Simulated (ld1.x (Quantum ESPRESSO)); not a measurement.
**What one change does to a pseudopotential (radium (Ra), TM)**

Ra (Z = 88), norm-conserving Troullier–Martins (Kleinman–Bylander form), made with ld1.x (Quantum ESPRESSO) 7.5 (LDA (PZ), scalar-relativistic). Core [Rn], reference 6d0 7s1.75 7p0.25. Waves: 7p (bound): rc 3.50 bohr; 6d (bound, empty): rc 4.20 bohr; 7s (bound): rc 2.90 bohr. Local part: the s channel. Core correction: a·sin(br)/r model core inside 2.95 bohr.

All-electron outer shells of the reference configuration (LDA (PZ), scalar-relativistic, ld1.x):

```
shell  level (eV)  outermost node (bohr)  outermost maximum (bohr)
   6s      -35.54                   0.86                      1.51
   6p      -17.05                   0.98                      1.84
   7s       -3.63                   1.99                      4.00
   6d       -1.68                   1.22                      3.00
   7p       -1.24                   2.56                      5.74
```

Change: local potential the d channel.

Cutoffs: the cutoffs (Ry, on a coarse ladder) from which the occupation-weighted sum of valence levels, in a spherical-Bessel basis at the reference potential, stays within 10 and 1 mRy of its value at 400 Ry; they do not see the model core or the augmentation charge, which bear on the density cutoff. Errors are all-electron minus pseudo energies relative to the spin-unpolarised reference configuration.

Question: How do hardness, ghosts and transferability respond?

Answer: The potential gets softer (12 Ry and 25 Ry → 8 Ry and 25 Ry); the bound ghosts move from p to p, s; the number of tests that count goes from 9 to 7; of the 7 tests that both files solve, the error grows in 5 and shrinks in 1 by more than 15 % and 0.3 meV (median size 1.9 → 47.7 meV); the range in which the p phases agree narrows (upper end 1.3 → -0.0). In the separable form a ghost depends on how the local part lies against the semilocal potential of the channel, so the choice of the local part can create or remove one.

```tsv
quantity	base	changed
cutoff, loose	12 Ry	8 Ry
cutoff, tight	25 Ry	25 Ry
loose cutoff by channel (10 mRy a level)	p 18 Ry, s 8 Ry	s 8 Ry, p 15 Ry
bound ghosts	p	p, s
tests counted (converged, no solver errors)	9 of 9	7 of 9
error for 6d0 7s1 7p0, meV [ΔE 5.05 eV]	+0.1	-53
error for 6d0 7s1.5 7p0, meV [ΔE 1.66 eV]	+0.4	-15
error for 6d0 7s1 7p1, meV [ΔE 1.85 eV]	-1.9	+0.3
error for 6d0 7s0 7p1, meV [ΔE 8.24 eV]	-33	+188
error for 6d0 7s0 7p2, meV [ΔE 4.48 eV]	-20	+50
error for 6d0 7s1.75 7p0.25 (spin-polarised), meV [ΔE -0.02 eV]	+0.3	+0.2
error for 6d0 7s1 7p0 (spin-polarised), meV [ΔE 4.91 eV]	-2.9	-48
s: phases at 4.56 bohr within 0.05 rad from the reference energy up to (Ry; the scan ends near 5)	0.0	0.9
p: phases at 4.56 bohr within 0.05 rad from the reference energy up to (Ry; the scan ends near 5)	1.3	-0.0
d: phases at 4.56 bohr within 0.05 rad from the reference energy up to (Ry; the scan ends near 5)	0.9	0.9
```

Changed file: Tests not counted: 6d0 7s2 7p0 (solver errors, printed error -9.5 eV); 6d0.5 7s1.5 7p0 (pseudo-atom not self-consistent, printed error -1.3 eV). A true bound ghost makes a file unfit for plane-wave use even where its test errors are small: the radial tests pick states by their node count and pass the ghost by. Where a test does run into it, the solver fails or the error is huge.

Of two timed runs behind this, the shorter took 2.6 s of wall time and the longer 2.8 s, on one thread (processor not recorded).
